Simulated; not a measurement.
Here is a job for the program.
Input:
```yaml
crystal:
  periodic: [false, false, false]
  atoms:
    - {symbol: Cl, position_ang: [-0.00000000, -0.00000000, -1.74625450]}
    - {symbol: I, position_ang: [0.00000000, 0.00000000, 0.56011937]}
basis:
  gaussian:
    orbitals: STO-3G
hamiltonian:
  xc: b3lyp
```

### Question
Predict the number of basis functions from the program with B3LYP/STO-3G.

### Answer
36

### Question
Predict the total energy from B3LYP/STO-3G.

### Answer
-7308.0142 Eh
